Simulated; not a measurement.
Isoelectronic series with 27 electrons, all held in the configuration [Ar] 3d7 4s2, which need not be the ground one along the series. Calculated with a radial shooting solver on a logarithmic mesh with Libxc functionals: scalar-relativistic Kohn-Sham, r2SCAN, spin-polarised, spherical densities, finite nucleus; open shells are filled with parallel spins first (spin-orbit coupling, left out, can overturn this in heavy ions); meta-GGA in the generalised Kohn-Sham scheme; Fermi nuclear charge, rms radius of each element as measured or else 0.836 A^(1/3) + 0.57 fm. Total energies (hartree) and orbital eigenvalues (hartree):

| ion | E (hartree) | 4s down | 4s up | 3d down | 3d up |
|---|---|---|---|---|---|
| Co | -1393.44571 | -0.19858 | -0.21859 | -0.22473 | -0.36648 |
| Br8+ | -2579.84463 | -5.19141 | -5.23756 | -8.71530 | -9.00060 |
| Tc16+ | -4163.59841 | -14.65037 | -14.72037 | -24.87094 | -25.28979 |
| Sb24+ | -6158.29597 | -28.47144 | -28.56566 | -48.29497 | -48.84455 |
| Pr32+ | -8583.3198 | -46.79204 | -46.91171 | -78.94890 | -79.62808 |
| Ho40+ | -11464.1750 | -69.84339 | -69.99047 | -116.8572 | -117.6654 |
| Re48+ | -14834.2641 | -97.95020 | -98.12743 | -162.0724 | -163.0096 |
| Bi56+ | -18737.3694 | -131.5540 | -131.7652 | -214.6660 | -215.7320 |
| Pa64+ | -23231.7924 | -171.2569 | -171.5072 | -274.7240 | -275.9189 |
| Es72+ | -28397.3605 | -217.8950 | -218.1920 | -342.3442 | -343.6682 |
| Bh80+ | -34346.4645 | -272.6576 | -273.0115 | -417.6338 | -419.0873 |
| Mc88+ | -41241.7398 | -337.2699 | -337.6947 | -500.7070 | -502.2906 |

Run times: 12 timed runs behind this took 0.12 to 0.18 s of wall time each (median 0.14 s), on one thread (processor not recorded).
